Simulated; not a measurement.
Consider the cleavage of the Si–Ge bond: `[CH3][GeH]([SiH3])[Cl]` + `N[SiH](N)Cl` → `N[SiH](Cl)N[SiH3]` + `[CH3][GeH2][Cl]`.

Gas-phase electronic energies from the program, PBE0-D4/def2-TZVP geometries. CCSD(T)/CBS adds triple-zeta CCSD(T) − MP2 to the extrapolated MP2 energy (def2 sets, frozen cores). DFT in def2-TZVPP. B3LYP here is the variant with VWN-RPA as its local correlation; programs differ in this. For Ge outer-core shells are correlated without core-valence functions, which leaves a few kJ/mol of doubt a bond. Scalar relativity is left out up to krypton. One conformer a species, not always the lowest.

`[CH3][GeH]([SiH3])[Cl]`:

Cartesian coordinates in Å:
```
C -1.255 1.320 -0.019
Ge -0.003 0.071 0.796
Si 1.031 -1.440 -0.730
Cl 1.618 1.269 1.619
H -0.764 1.866 -0.824
H -1.606 2.028 0.732
H -2.111 0.777 -0.426
H -0.640 -0.637 2.008
H 1.694 -0.660 -1.807
H 0.001 -2.328 -1.334
H 2.036 -2.267 -0.015
```

`N[SiH](N)Cl`:

Z-matrix (Å, degrees):
```
Si
N 1 1.697
Cl 1 2.073 2 116.7
N 1 1.699 2 107.9 3 116.3
H 1 1.482 2 105.8 3 -115.6
H 2 1.007 1 120.2 3 82.6
H 2 1.008 1 120.5 3 -65.1
H 4 1.005 1 121.2 2 -154.5
H 4 1.006 1 120.9 2 52.5
```

`N[SiH](Cl)N[SiH3]`:

Z-matrix (Å, degrees):
```
Si
Cl 1 2.073
N 1 1.706 2 103.8
N 1 1.698 2 116.0 3 -120.2
H 1 1.479 2 105.2 3 122.9
Si 3 1.735 1 129.9 2 15.4
H 3 1.010 1 114.8 2 -168.3
H 4 1.008 1 120.8 2 63.6
H 4 1.007 1 119.8 2 -83.2
H 6 1.484 3 111.7 1 50.6
H 6 1.487 3 106.2 1 169.7
H 6 1.485 3 112.5 1 -71.6
```

`[CH3][GeH2][Cl]`:

Cartesian coordinates in Å:
```
C -0.716 -0.781 -0.114
Ge 0.659 0.587 -0.063
Cl 0.376 1.725 1.756
H -1.702 -0.315 -0.110
H -0.625 -1.430 0.756
H -0.610 -1.381 -1.020
H 0.542 1.592 -1.219
H 2.077 0.002 0.013
```

CCSD(T)/CBS gives -0.38 eV.

Question: Another level gave -0.40 eV. Which?
A. SCS-MP2/def2-TZVPP
B. B3LYP/def2-TZVPP
C. PBE-D4/def2-TZVPP
D. CCSD/def2-TZVPP

Answer: D. CCSD/def2-TZVPP -0.40, B3LYP -0.32, SCS-MP2/def2-TZVPP -0.46, PBE-D4 -0.20 eV.

Largest T1 diagnostic among the species: 0.010.

From PBE to PBE0 (25 % exact exchange), in def2-TZVPP and without D4, ΔE moves by −0.06 eV. In def2-TZVPP, CCSD(T) changes the Hartree–Fock value by +0.12 eV (the triples alone add +0.01 eV) and MP2 changes it by +0.08 eV.

CCSD(T)/CBS has its own doubt, a few kJ/mol and more with outer-core shells, so smaller differences from it don't rank the levels.

Wall-clock times of runs on species here (8 to 12 atoms): PBE-D4/def2-TZVPP single point (4 runs), 2.7 to 3.6 s each; PBE0-D4/def2-TZVPP single point (4 runs), 3.5 to 5.5 s each; PBE0-D4/def2-TZVP relaxation (4 runs), 16 to 90 s each; PBE0-D4/def2-TZVP vibrational analysis (3 runs), 1.7 to 3.1 min each; CCSD(T)/def2-TZVPP single point (4 runs), 81 s to 4 min each. They ran on 2 to 4 threads of AMD EPYC 7R43 or Arm Neoverse V1 (where recorded). Some hosts were shared with other jobs. The program was a development build.
